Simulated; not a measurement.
Consider the ligand exchange at the Si–C bond: `CBC[SiH2]S` + `[OH][AlH2]` → `[AlH2][O][SiH2]S` + `CBC`.

Calculated with an electronic-structure code (gas phase, PBE0-D4/def2-TZVP geometries, no zero-point term in ΔE). CBS: MP2 limit from def2 TZ/QZ plus the TZ coupled-cluster correction, frozen cores. This one scheme is used for every species. Functionals use def2-TZVPP. Each species was taken in one conformer, which may not be the lowest.

CCSD(T)/CBS gives -104.0 kJ/mol.

Q: Another level gave -104.9 kJ/mol. Which?
A. BHLYP/def2-TZVPP
B. r2SCAN/def2-TZVPP
C. CAM-B3LYP-D4/def2-TZVPP
D. BHLYP-D4/def2-TZVPP

A: B. r2SCAN -104.9, BHLYP-D4 -116.7, CAM-B3LYP-D4 -112.5, BHLYP -122.2 kJ/mol.

Largest T1 diagnostic among the species: 0.012.

At CCSD(T), def2-SVP lies +3.6 kJ/mol from the extrapolated value and def2-TZVPP +0.2 kJ/mol. The D4 term adds +7.4 kJ/mol with B3LYP and +4.3 kJ/mol with PBE0; it sums over pairs of atoms, weighted by their polarisabilities, and B3LYP, whose exchange is more repulsive, gets the larger term. Leaving LDA and LC-ωPBE aside and taking each functional with its dispersion term where it has one, the values, not all of them listed here, spread over 29.7 kJ/mol, from BHLYP-D4 to revPBE-D4. LDA lies +4.9 kJ/mol from PBE without D4.

CCSD(T)/CBS has its own doubt, a few kJ/mol and more with outer-core shells, so smaller differences from it don't rank the levels.

B3LYP here is the variant with VWN-RPA as its local correlation; programs differ in this.

Wall times of runs on species here (5 to 14 atoms): CCSD(T)/def2-SVP single point (4 runs), 0.51 to 9 s each; LC-wPBE/def2-TZVPP single point (3 runs), 0.86 to 4.1 s each; B3LYP-D4/def2-TZVPP single point (4 runs), 0.85 to 8.5 s each; PBE0-D4/def2-TZVP vibrational analysis (4 runs), 22 s to 4.5 min each. They ran on 2 to 4 threads of Arm Neoverse V2 (where recorded). Some hosts were shared with other jobs. The program was a development build.
